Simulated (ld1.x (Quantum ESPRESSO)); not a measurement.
**Configuration tests for hydrogen (PAW)**

* Element: hydrogen
* Generator: ld1.x (Quantum ESPRESSO) 7.5
* Type: PAW
* Functional: LDA (PZ)
* Relativity: non-relativistic
* Frozen core: none
* Valence charge: 1
* Reference configuration: 1s1
* Partial waves: 1s (bound): rcut 0.70, rcutus 0.85 bohr; 1s channel at 1.5 Ry: rcut 0.70, rcutus 0.85 bohr
* Local potential: all-electron potential smoothed inside 0.65 bohr (lloc = -1)
* Core correction: none
* Augmentation charge: BESSEL, radius 0.60 bohr

Energies are relative to the spin-unpolarised reference configuration 1s1; without spin polarisation the order of configurations can differ from experiment. Spin-polarised rows fill each open shell by Hund’s rule, majority spin first.

```
 valence configuration  charge  ΔE all-electron (eV)  error AE − PS (meV)
                 1s0.5    +0.5                 4.645                  0.0
  1s1 (spin-polarised)       0                -0.897                  0.0
1s0.5 (spin-polarised)    +0.5                 4.258                  0.0
```

Cost: the calculation behind this took 1.5 s of wall time on one thread (processor not recorded).
